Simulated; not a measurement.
Values are calculated unless marked as measured or tabulated.
Problem. Coulomb parameter of the 5f shell of neutral nobelium in the model configuration [Rn] 5f12 7s2 7p2, as a second difference U = [E(n + 0.5) + E(n - 0.5) - 2 E(n)] / (0.5)^2 with all orbitals relaxed. "Bare": the charge of the atom changes with n. "Screened": the 7p shell takes up the change at fixed total charge, which measures U(5f,5f) + U(7p,7p) - 2 U(5f,7p). Code: a radial shooting solver on a logarithmic mesh with Libxc functionals. Model: scalar-relativistic Kohn-Sham, r2SCAN, spin-unpolarised, spherical densities, finite nucleus; meta-GGA in the generalised Kohn-Sham scheme; Fermi nuclear charge, rms radius 5.9 fm (estimated from 0.836 A^(1/3) + 0.57 fm). Estimate both.

Solution. U(bare) = 13.523 eV, U(screened by 7p) = 7.455 eV, against the Slater integral F0(5f,5f) = 25.258 eV with frozen orbitals. The step up makes a negative ion, whose loosely bound charge lowers the bare value.

Run times: 5 timed runs behind this needed 0.15 to 0.16 s of wall time each (median 0.15 s), on one thread (processor not recorded).
